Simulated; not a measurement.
Results of a calculation; reference values are marked as such.
All-electron atom: the curium ion Cm19+ in [Xe] 4f14 5d9.

Level of theory: scalar-relativistic Kohn-Sham, LDA (Slater exchange, VWN5 correlation), spin-polarised, spherical densities, finite nucleus; open shells are filled with parallel spins first (spin-orbit coupling, left out, can overturn this in heavy ions); Fermi nuclear charge, rms radius 5.8153 fm (a radial shooting solver on a logarithmic mesh with Libxc functionals).

Energy parts (eV):
part                       energy
total                  -845492.08
kinetic                1011922.05
electron-nucleus      -2125656.18
Hartree                 281281.79
exchange-correlation    -13039.74

Orbitals (lengths in bohr, moments of r in powers of bohr):
\begin{tabular}{lrrrr}
orbital & occ. & eigenvalue (eV) & <r> & <r^4> \\ \hline
1s up & 1 & -129006.0 & 0.01281 & 1.561e-07 \\
1s down & 1 & -129006.0 & 0.01281 & 1.561e-07 \\
2s up & 1 & -24849.68 & 0.05374 & 0.00002091 \\
2s down & 1 & -24849.41 & 0.05374 & 0.00002091 \\
2p up & 3 & -20417.97 & 0.05066 & 0.00001986 \\
2p down & 3 & -20417.73 & 0.05066 & 0.00001986 \\
3s up & 1 & -6657.159 & 0.1388 & 0.0007351 \\
3s down & 1 & -6657.008 & 0.1388 & 0.0007351 \\
3p up & 3 & -5438.813 & 0.1439 & 0.0009043 \\
3p down & 3 & -5438.654 & 0.1439 & 0.0009042 \\
3d up & 5 & -4446.062 & 0.1311 & 0.0007015 \\
3d down & 5 & -4445.845 & 0.1311 & 0.0007015 \\
4s up & 1 & -2026.185 & 0.2986 & 0.01444 \\
4s down & 1 & -2025.921 & 0.2986 & 0.01444 \\
4p up & 3 & -1627.671 & 0.3232 & 0.02040 \\
4p down & 3 & -1627.407 & 0.3232 & 0.02039 \\
4d up & 5 & -1249.897 & 0.3340 & 0.02508 \\
4d down & 5 & -1249.593 & 0.3340 & 0.02506 \\
4f up & 7 & -859.0366 & 0.3251 & 0.02621 \\
4f down & 7 & -858.7233 & 0.3250 & 0.02617 \\
5s up & 1 & -748.3189 & 0.6018 & 0.2248 \\
5s down & 1 & -747.2916 & 0.6016 & 0.2246 \\
5p up & 3 & -616.9189 & 0.6690 & 0.3474 \\
5p down & 3 & -615.7849 & 0.6689 & 0.3473 \\
5d up & 5 & -482.4462 & 0.7458 & 0.5537 \\
5d down & 4 & -481.2928 & 0.7459 & 0.5545 \\
\end{tabular}

The highest occupied level is 5d down at -481.29 eV. The density falls to 0.001 e/bohr^3 at r = 1.78 bohr. The electron density at the nucleus is 9.603e+06 e/bohr^3 (large components only). Spin moment in Bohr magnetons: 1. For comparison, the ionisation energy in NIST's Atomic Spectra Database is 489 eV (theoretical). In exact Kohn-Sham theory the highest level is minus the ionisation energy, but local and semilocal functionals leave it too shallow, through self-interaction and a potential that decays too fast; potentials with the right tail come closer. Summed over all electrons, <r^2> = 13.77 bohr^2, which gives a Langevin (diamagnetic) susceptibility term of -10.9 x 10^-6 cm^3/mol.

Run time: the calculation behind this took 0.26 s on one thread (processor not recorded).
